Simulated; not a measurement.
Consider the formal exchange of groups at the Si–O bond: `[SiH3][O][Cd][SH]` + `[CH3][Al]([OH])[F]` → `[OH][Al]([F])[CH2][SiH3]` + `[OH][Cd][SH]`.

Isolated molecules relaxed with PBE0-D4/def2-TZVP; ΔE leaves out vibrations. CCSD(T)/CBS adds triple-zeta CCSD(T) − MP2 to the extrapolated MP2 energy (def2 sets, frozen cores). DFT in def2-TZVPP. Elements past krypton have def2 core potentials. For Cd outer-core shells are correlated without core-valence functions, which leaves a few kJ/mol of doubt a bond. One conformer a species, not always the lowest.

`[SiH3][O][Cd][SH]`:

Cartesian coordinates in Å:
```
Si -1.802 -0.091 -0.203
O -0.485 0.829 0.019
Cd 1.460 0.570 0.020
S 3.766 0.393 0.002
H -1.475 -1.389 -0.872
H -2.458 -0.420 1.096
H -2.792 0.624 -1.055
H 3.784 -0.516 0.993
```

`[CH3][Al]([OH])[F]`:

Cartesian coordinates in Å:
```
C 0.455 -1.107 -0.436
Al -0.386 0.582 -0.034
O -0.068 1.377 1.421
F -1.435 1.291 -1.099
H 0.171 -1.865 0.300
H 1.544 -1.018 -0.392
H 0.180 -1.474 -1.426
H -0.461 2.214 1.667
```

`[OH][Al]([F])[CH2][SiH3]`:

Cartesian coordinates in Å:
```
O -2.108 1.293 -0.904
Al -1.097 -0.054 -0.984
F -1.712 -1.496 -1.504
C 0.755 0.091 -0.473
Si 1.122 -0.325 1.311
H -3.036 1.284 -1.130
H 1.083 1.120 -0.661
H 1.350 -0.574 -1.108
H 0.353 0.569 2.219
H 0.721 -1.728 1.604
H 2.569 -0.179 1.630
```

`[OH][Cd][SH]`:

```xyz
5

O     1.429   -1.006   -1.110
Cd    0.266   -0.004    0.122
S    -1.007    1.282    1.571
H     1.182   -1.929   -1.194
H    -1.870    1.657    0.611
```

CCSD(T)/CBS gives +99.2 kJ/mol.

Problem. Another level gave +108.6 kJ/mol. Which?
A. SCS-MP2/def2-TZVPP
B. PBE-D4/def2-TZVPP
C. CCSD(T)/def2-TZVPP
D. r2SCAN-D4/def2-TZVPP

Solution. A. SCS-MP2/def2-TZVPP 108.6, PBE-D4 84.4, CCSD(T)/def2-TZVPP 103.0, r2SCAN-D4 97.3 kJ/mol.

Largest T1 diagnostic among the species: 0.015.

In def2-TZVPP, CCSD(T) changes the Hartree–Fock value by −24.6 kJ/mol (the triples alone add −3.3 kJ/mol) and MP2 changes it by −23.9 kJ/mol. From PBE to PBE0 (25 % exact exchange), in def2-TZVPP and without D4, ΔE moves by +7.4 kJ/mol.

CCSD(T)/CBS has its own doubt, a few kJ/mol and more with outer-core shells, so smaller differences from it don't rank the levels.

Wall times of runs on species here (5 to 11 atoms): PBE-D4/def2-TZVPP single point (4 runs), 0.6 to 2.2 s each; PBE0-D4/def2-TZVPP single point (4 runs), 0.65 to 2.8 s each; r2SCAN-D4/def2-TZVPP single point (4 runs), 1.1 to 4.7 s each; PBE0-D4/def2-TZVP relaxation (4 runs), 9 to 84 s each; PBE0-D4/def2-TZVP vibrational analysis (3 runs), 15 to 94 s each; CCSD(T)/def2-TZVPP single point (4 runs), 8.5 s to 3.3 min each. They ran on 2 to 4 threads of Arm Neoverse V2 or Intel Xeon 6975P-C (where recorded). Some hosts were shared, and the program was a development build.
